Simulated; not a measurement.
A set of 12 reactions (redistribution), with CCSD(T)/CBS values in kJ/mol:

| reaction | ΔE |
| --- | --- |
| `[F][AlH][CH2]S` + `[CH3][AlH][N]=C=O` → `O=C=[N][AlH][F]` + `[CH3][AlH][CH2]S` | -15.8 |
| `[F][Ga]([Br])[Br]` + `CN(C)BN` → `C[N](C)[Ga]([F])[Br]` + `NBBr` | 82.3 |
| `[NH2][Sc]([NH2])[OH]` + `[F][Ge][O][SiH3]` → `[NH2][Sc]([OH])[F]` + `[NH2][Ge][O][SiH3]` | -72.1 |
| `[OH][Al]([SiH3])[SnH3]` + `C[SiH2]C=O` → `O=[CH][Al]([OH])[SiH3]` + `C[SiH2][SnH3]` | 22.1 |
| `[GeH3][SiH]1CS1` + `P[TeH]` → `P[SiH]1CS1` + `[GeH3][TeH]` | -34.0 |
| `[SiH3][SiH2][SiH2][SiH3]` + `B[N]1[CH2][AlH]1` → `[SiH3][N]1[CH2][AlH]1` + `B[SiH2][SiH2][SiH3]` | 91.4 |
| `SB(Cl)Br` + `[F][Ti]([F])([F])[Br]` → `ClB(Br)Br` + `[F][Ti]([F])([F])[SH]` | 61.7 |
| `[SiH3]OB(Cl)Br` + `[F][Hf]([F])([F])[Cl]` → `[SiH3]OB(Cl)Cl` + `[F][Hf]([F])([F])[Br]` | -7.0 |
| `FB1CC1` + `B[SiH2][AsH]C` → `C[AsH]B1CC1` + `B[SiH2]F` | -5.6 |
| `[F][GeH2][SiH3]` + `N[SiH2]S` → `[NH2][GeH]([F])[SiH3]` + `[SiH3]S` | 29.7 |
| `[OH][Al]([Br])[O][SiH3]` + `N[Si](N)(O)Cl` → `[OH][Al]([OH])[O][SiH3]` + `N[Si](N)(Cl)Br` | 39.5 |
| `[SiH3]/C=C/C[SiH3]` + `C[SiH2][SiH2][AlH2]` → `[AlH2][SiH2][SiH2][SiH3]` + `C/C=C\C[SiH3]` | 16.5 |

Gas-phase electronic energies from the program, PBE0-D4/def2-TZVP geometries. CCSD(T)/CBS adds triple-zeta CCSD(T) − MP2 to the extrapolated MP2 energy (def2 sets, frozen cores). This one scheme is used for every species. Double bonds are as drawn, so ΔE can hold a change between cis and trans. DFT in def2-TZVPP. B3LYP here is the variant with VWN-RPA as its local correlation; programs differ in this. Elements past krypton have def2 core potentials. For As, Br, Ga, Ge, Hf, Sc, Sn, Te, Ti outer-core shells are correlated without core-valence functions, which leaves a few kJ/mol of doubt a bond. Scalar relativity is left out up to krypton. Each species was taken in one conformer, which may not be the lowest. Close contacts that the SMILES don't draw, and that count in the energies: S···Al 2.50 Å in `[CH3][AlH][CH2]S`; H···Al 2.01 Å in `[AlH2][SiH2][SiH2][SiH3]`.

Give the mean, mean absolute and largest difference (level minus CCSD(T)/CBS, kJ/mol) for: PBE-D4, r2SCAN-D4, B3LYP-D4, ωB97X-V, r2SCAN, B3LYP, MP2/def2-TZVPP, SCS-MP2/def2-TZVPP, CCSD/def2-TZVPP, MP2/def2-QZVPP, SCS-MP2/def2-QZVPP, HF/CBS(def2), MP2/CBS(def2), CCSD/CBS(def2). (An estimate is asked.)

Computed: 
```tsv
level	mean	mean absolute	largest
PBE-D4	0.8	6.8	-19.5
r2SCAN-D4	0.7	5.1	9.1
B3LYP-D4	2.6	3.3	10.7
ωB97X-V	0.9	2.8	7.8
r2SCAN	0.8	5.0	9.4
B3LYP	3.8	4.4	13.5
MP2/def2-TZVPP	-1.5	2.8	6.3
SCS-MP2/def2-TZVPP	-0.7	2.8	11.2
CCSD/def2-TZVPP	0.3	2.3	4.8
MP2/def2-QZVPP	-1.2	2.4	6.3
SCS-MP2/def2-QZVPP	-0.3	2.7	11.5
HF/CBS(def2)	5.7	11.5	32.1
MP2/CBS(def2)	-1.0	2.4	5.8
CCSD/CBS(def2)	0.7	1.7	4.3
```

The largest T1 diagnostic in the set is 0.025, for `[F][Ti]([F])([F])[SH]` (customary mark 0.02).

CCSD(T)/CBS is a level of theory with its own doubt, and the functionals carry their triple-zeta basis error, so these figures describe this set and don't rank the functionals.

Wall-clock times of runs on species here (4 to 15 atoms): PBE-D4/def2-TZVPP single point (48 runs), 0.9 to 8 s each on 2 to 4 threads, plus one NVIDIA H100 GPU for 2 of the runs; B3LYP-D4/def2-TZVPP single point (48 runs), 1.6 to 17 s each on 2 to 4 threads, plus one NVIDIA H100 GPU for 2 of the runs; wB97X-V/def2-TZVPP single point (48 runs), 2.4 to 20 s each on 2 to 4 threads, plus one NVIDIA H100 GPU for 2 of the runs; CCSD(T)/def2-QZVPP single point (3 runs), 5.5 to 27 s each on one NVIDIA H100 GPU, with 2 threads; PBE0-D4/def2-TZVP relaxation (48 runs), 6.5 to 92 s each on 2 to 4 threads, plus one NVIDIA H100 GPU for 3 of the runs; PBE0-D4/def2-TZVP vibrational analysis (39 runs), 16 s to 4 min each on 2 to 4 threads, plus one NVIDIA H100 GPU for one of the runs. They ran on various AMD EPYC, Arm Neoverse and Intel Xeon processors (where recorded). Some hosts and some GPUs were shared with other jobs. The program was a development build.
